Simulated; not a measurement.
Reactions of CH₈GeSi₂ (`[GeH3][CH]1[SiH2][SiH2]1`).

Program: an electronic-structure code. Geometries: PBE0-D4/def2-TZVP. ΔE: electronic, gas phase. CCSD(T)/CBS is the MP2 limit (def2-TZVPP, def2-QZVPP) plus CCSD(T) − MP2 in def2-TZVPP, frozen cores. This one scheme is used for every species. Functionals use def2-TZVPP. For Ge outer-core shells are correlated without core-valence functions, which leaves a few kJ/mol of doubt a bond. Scalar relativity is left out up to krypton. Each species was taken in one conformer, which may not be the lowest.

| reaction | B2PLYP (eV) | CCSD(T)/CBS(def2) (eV) |
| --- | --- | --- |
| `[GeH3][CH]1[SiH2][SiH2]1` + `F[SiH](F)S` → `F[SiH](F)[S][GeH3]` + `C1[SiH2][SiH2]1` | -0.50 | -0.43 |
| `[GeH3][CH]1[SiH2][SiH2]1` + `S[SiH2]Cl` → `Cl[SiH2][S][GeH3]` + `C1[SiH2][SiH2]1` | -0.43 | -0.38 |
| `[GeH3][CH]1[SiH2][SiH2]1` + `CO[SiH2]S` → `CO[SiH2][S][GeH3]` + `C1[SiH2][SiH2]1` | -0.48 | -0.43 |
| `[GeH3][CH]1[SiH2][SiH2]1` + `[SiH3]S` → `[SiH3][S][GeH3]` + `C1[SiH2][SiH2]1` | -0.47 | -0.41 |
| `[GeH3][CH]1[SiH2][SiH2]1` + H₂ → `C1[SiH2][SiH2]1` + GeH₄ | -0.22 | -0.07 |
| `[GeH3][CH]1[SiH2][SiH2]1` + `C#CCO` → `C#C[CH](O)[GeH3]` + `C1[SiH2][SiH2]1` | 0.29 | 0.35 |
| `[GeH3][CH]1[SiH2][SiH2]1` + `[NH2][GeH2][F]` → `[F][GeH2][NH][GeH3]` + `C1[SiH2][SiH2]1` | -0.03 | 0.04 |

Largest T1 diagnostic: 0.013, for `C1[SiH2][SiH2]1`.

Wall times of runs on species here: PBE0-D4/def2-TZVP vibrational analysis (12 runs), 0.15 s to 2.2 min each. They ran on 2 to 4 threads of various AMD EPYC and Arm Neoverse processors (where recorded), plus one NVIDIA H100 GPU for 2 of the runs. Some shared hosts and GPUs; development build.
